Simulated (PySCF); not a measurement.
C₂H₆OZn, triplet, at the geometry of the source list (a higher spin typed on purpose: for a closed-shell molecule this is an excited state); HF/3-21G (PySCF).

A correct input:

PySCF was given this input:
```python
from pyscf import gto, scf

mol = gto.Mole()
mol.atom = '''
Zn
C  1 2.016783
C  2 1.523111 1 114.549230
H  2 1.088802 3 109.076810 1 117.500460
H  2 1.085783 4 107.157903 3 -118.029641
H  3 1.087531 2 111.722428 5 -61.307721
H  3 1.087759 6 108.368148 2 123.338160
H  3 1.091479 6 107.786641 7 116.505987
O  1 1.739024 2 147.547722 5 -158.088110
H  9 0.952895 1 133.300554 2 168.732226
'''
mol.basis = '3-21g'
mol.spin = 2
mol.verbose = 4
mol.build()

mf = scf.UHF(mol)
mf.kernel()
```

It converges to -1922.10353 Eh.

Edit:
```diff
 mol.basis = '3-21g'
-mol.spin = 2
+mol.spin = 4
 mol.build()
```

### Question
What happens when this is run?

### Answer
The spin was typed as 4, another state of the same parity. The run ends without an error, but with the wrong result: -1921.95550 Eh against -1922.10353 Eh for the correct input (92.9 kcal/mol). Signs: electrons (alpha, beta) 30, 26 in place of 29, 27; <S^2> 6.01 in place of 2.01.

Edit:
```diff
 H  2 1.085783 4 107.157903 3 -118.029641
-H  3 1.087531 2 111.722428 5 -61.307721
+H  10 1.087531 2 111.722428 5 -61.307721
 H  3 1.087759 6 108.368148 2 123.338160
```

### Question
Predict the outcome of the edited job.

### Answer
Row 6 of the Z-matrix refers to an atom that comes later. The program stops before any SCF cycle: `IndexError: list index out of range`.

Edit:
```diff
-mf = scf.UHF(mol)
+mf = scf.RHF(mol)
 mf.kernel()
```

### Question
Predict the outcome of the edited job.

### Answer
A restricted method was typed for an open shell. The run ends without an error, but with the result of another method (restricted open-shell): -1922.10092 Eh against -1922.10353 Eh for the correct input (1.64 kcal/mol). Signs: <S^2> 2.00 in place of 2.01.

Edit:
```diff
 mf = scf.UHF(mol)
+mf.max_cycles = 200
+mf.conv_tol = 1e-2
 mf.kernel()
```

### Question
What happens when this is run?

### Answer
mf.max_cycles is no attribute (max_cycle is), and conv_tol is loose. The run ends without an error, but with the wrong result: -1922.10230 Eh against -1922.10353 Eh for the correct input (0.77 kcal/mol).

Edit:
```diff
 mol.spin = 2
+mol.max_memory = 4
 mol.build()
```

### Question
What does the program do after this edit?

### Answer
max_memory was typed in GB, but PySCF reads MB. The program accepts it and gives the same energy as the correct input, -1922.10353 Eh, so here the slip does no harm.
